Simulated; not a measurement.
Reactions of CH$_{9}$AlBNSi, SMILES `BC[SiH2][NH][AlH2]`.

Program: an electronic-structure code. Geometries: PBE0-D4/def2-TZVP. ΔE: electronic, gas phase. CCSD(T)/CBS is the MP2 limit (def2-TZVPP, def2-QZVPP) plus CCSD(T) − MP2 in def2-TZVPP, frozen cores. This one scheme is used for every species. Functionals use def2-TZVPP. One conformer a species, not always the lowest.

```csv
reaction,HF/CBS(def2) (kJ/mol),PBE-D4 (kJ/mol),MP2/CBS(def2) (kJ/mol),CCSD(T)/CBS(def2) (kJ/mol)
`BC[SiH2][NH][AlH2]` + `CCBO` → `BC[SiH2]CC` + `OB[NH][AlH2]`,-32,-48,-42,-42
`BC[SiH2][NH][AlH2]` + `BF` → `BC[SiH2]F` + `B[NH][AlH2]`,-66,-59,-63,-62
`BC[SiH2][NH][AlH2]` → `C[SiH2]B[NH][AlH2]`,-6,-36,-12,-20
`BC[SiH2][NH][AlH2]` + H–F → `F[SiH2][NH][AlH2]` + `BC`,-170,-124,-132,-134
```

Largest T1 diagnostic: 0.013, for `BF`.

Wall times of runs on species here: PBE0-D4/def2-TZVP vibrational analysis (8 runs), 1.2 s to 4 min each. They ran on 2 threads of Arm Neoverse V2 (where recorded). Some shared hosts; development build.
